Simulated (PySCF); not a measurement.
Compound: C8H10F4.
Cartesian coordinates in Å at the PBE0-D3(BJ)/def2-SVP level; atoms count from 1:
```xyz
22
C8H10F4 angstrom
F     -0.2185    1.5708   -1.4955
C     -0.3436    1.3845   -0.1327
C      1.0432    1.3837    0.4783
C      1.9237    0.3354   -0.1933
C      1.2798   -1.0300   -0.2577
C      0.6875   -1.6823    0.9534
C     -0.2153   -1.1641   -0.1298
C     -1.0673    0.0685    0.1408
C     -2.3866   -0.0200   -0.6007
F     -3.1138   -1.0457   -0.1352
F     -3.1144    1.0901   -0.4286
F     -2.2376   -0.2077   -1.9094
H     -0.9519    2.2185    0.2537
H      0.9511    1.2058    1.5629
H      1.4895    2.3827    0.3616
H      2.1224    0.6710   -1.2228
H      2.8990    0.2750    0.3159
H      1.7501   -1.7075   -0.9767
H      0.7040   -1.1304    1.8989
H      0.7929   -2.7636    1.0693
H     -0.6900   -1.9162   -0.7648
H     -1.3585    0.0912    1.2044
```

Computed with PBE0-D3(BJ)/def2-SVP geometry optimisation, gas phase (PySCF).

Take the most abundant isotopes and a rigid rotor. The values belong to one conformer with, in the numbering `[F:1][C@@H:2]1[CH2:3][CH2:4][C@H:5]2[CH2:6][C@H:7]2[C@@H:8]1[C:9]([F:10])([F:11])[F:12]`, F1–C2–C3–C4 -55°, C2–C3–C4–C5 -51°, C3–C4–C5–C6 -51°, C4–C5–C6–C7 109°.

Question: What are A, B and C (GHz)?

Answer: Ia = 332.31, Ib = 644.48, Ic = 797.88 u·Å²; 505379 MHz·u·Å²/I gives 1521, 784.2 and 633.4 MHz, that is A = 1.5208, B = 0.7842, C = 0.6334 GHz.

Question: What kind of rotor is it?

Answer: An asymmetric top: κ = (2 × 784.2 − 1521 − 633.4)/(1521 − 633.4) = -0.66.

Question: Is it planar, by Δ = Ic − Ia − Ib?

Answer: Not planar: Δ = Ic − Ia − Ib = -178.90 u·Å². For a rigid frame Δ = −2 Σ m c², so Σ m c² = 89.45 u·Å² lies off the ab plane: 15.57 from hydrogen and 73.88 from heavier atoms. The atom farthest from that plane is 1.83 Å away.

Question: Give the other two planar moments, Paa and Pbb, and the rms extents of the mass along the axes.

Answer: Paa = Σ m a² = (Ib + Ic − Ia)/2 = 555.03 and Pbb = Σ m b² = (Ia + Ic − Ib)/2 = 242.86 u·Å². With the mass M = 182.07 u, the rms extents √(P/M) along a, b and c are 1.75, 1.15, 0.70 Å.

Question: Where do the levels up to J = 2 lie, in cm⁻¹?

Answer: Above 0(0,0):
J = 1: 1(0,1) 0.0473, 1(1,1) 0.0719, 1(1,0) 0.0769
J = 2: 2(0,2) 0.1412, 2(1,2) 0.1614, 2(1,1) 0.1765, 2(2,1) 0.2502, 2(2,0) 0.2509

Question: Which types of transition are allowed, and where do some lines up to J = 5 fall?

Answer: The dipole components are |μa| = 2.62 D, |μb| = 0.70 D, |μc| = 1.67 D. Intensities carry the squares of the components, which stand as 1.00 : 0.07 : 0.41 (a : b : c). Some of the stronger lines:

```csv
type,branch,"J(Ka,Kc)",MHz,lower level (cm⁻¹)
c,Q,"2(1,2) ← 2(0,2)",607,0.141
a,Q,"5(2,3) ← 5(2,4)",623,0.816
c,Q,"2(2,1) ← 2(1,1)",2210,0.176
a,R,"2(1,1) ← 1(1,0)",2986,0.077
c,Q,"5(3,3) ← 5(2,3)",3604,0.836
a,R,"3(1,3) ← 2(1,2)",4014,0.161
a,R,"3(2,2) ← 2(2,1)",4253,0.250
a,R,"3(1,2) ← 2(1,1)",4465,0.176
c,R,"3(1,2) ← 2(0,2)",5524,0.141
c,Q,"5(4,2) ← 5(3,2)",5594,0.958
a,R,"4(2,3) ← 3(2,2)",5654,0.392
a,R,"4(3,1) ← 3(3,0)",5718,0.528
c,R,"3(2,1) ← 2(1,1)",6564,0.176
a,R,"5(0,5) ← 4(0,4)",6754,0.463
a,R,"5(4,2) ← 4(4,1)",7134,0.907
a,R,"5(4,1) ← 4(4,0)",7135,0.907
c,R,"3(3,1) ← 2(2,1)",8325,0.250
c,R,"5(2,4) ← 4(1,4)",10264,0.473
c,R,"5(3,2) ← 4(2,2)",11027,0.590
c,R,"5(4,2) ← 4(3,2)",12786,0.718
```

Question: Estimate the classical rotational partition function at 10 K, 25 K and 500 K.

Answer: Point group C1, symmetry number σ = 1; q = (√π/σ)·√((kT/h)³/(ABC)), k/h = 20836.6 MHz/K: 6130 at 10 K, 24200 at 25 K, 2170000 at 500 K.

PBE0-D3(BJ)/def2-SVP frequencies: not computed here. These are rigid-rotor constants of the computed structure; measured ground-state constants (B0) also hold zero-point vibration.

The PBE0-D3(BJ)/def2-SVP geometry optimisation behind this (22 atoms in its input) took 6.5 min on one thread of Intel Xeon Platinum 8488C, with a peak memory of 0.95 GiB. The host was shared with other jobs.
